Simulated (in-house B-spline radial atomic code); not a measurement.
# Ionising the einsteinium ion Es⁸⁺ with different functionals

Computed with an all-electron radial atomic-structure program (B-spline basis): scalar-relativistic (spin-free X2C) Hamiltonian, Fermi nucleus of rms radius 5.85048 fm, spin-polarised at highest spin, spherical fractional occupations for the functionals, the average over the highest-spin determinants for Hartree-Fock. The ionisation energy is the difference of two self-consistent energies, [Rn] 5f5 → [Rn] 5f4, without Breit or QED terms; ε is the level of the shell that loses the electron (its least bound occupied spin orbital). There is no spin-orbit coupling in this Hamiltonian.

Hybrids are left out here: with spherical fractional occupations of an open shell their exact exchange keeps a self-interaction that integer-occupation calculations don't have.

| method | rung | ΔSCF (eV) | -ε(5f) (eV) |
| --- | --- | --- | --- |
| Hartree-Fock | Hartree-Fock | ? | ? |
| LDA VWN5 | LDA | 139.32 | 128.73 |
| LDA PW92 | LDA | 139.31 | 128.72 |
| LDA exchange-only | LDA | 137.44 | 126.88 |
| PBE | GGA | 139.17 | 128.59 |
| PBEsol | GGA | 139.17 | 128.59 |
| BLYP | GGA | 138.79 | 128.21 |
| RPBE | GGA | 139.15 | 128.57 |
| PW91 | GGA | 139.23 | 128.65 |
| BP86 | GGA | ? | ? |
| AM05 | GGA | 139.20 | 128.61 |
| OLYP | GGA | 140.04 | 129.43 |
| TPSS | meta-GGA | 139.14 | 128.58 |
| SCAN | meta-GGA | 139.09 | 128.57 |
| r2SCAN | meta-GGA | 139.62 | 129.12 |
| M06-L | meta-GGA | 139.67 | 129.16 |
| revTPSS | meta-GGA | 139.16 | 128.59 |

What does Hartree-Fock give?

ΔSCF 137.53 eV, and -ε(5f) = 139.63 eV.

What does BP86 give?

ΔSCF 139.21 eV, and -ε(5f) = 128.62 eV.

How do they compare with the NIST value?

NIST lists 137 eV ± 2.2 (tabulated theory, ground level to ground level). Errors run from +0.44 to +3.04 eV; all lie within about twice that uncertainty, so the table can't rank the methods. Hartree-Fock also lacks correlation.

Time and hardware: 17 timed runs behind this took 0.34 to 3.9 s of wall time each (median 0.37 s), on one thread (processor not recorded).
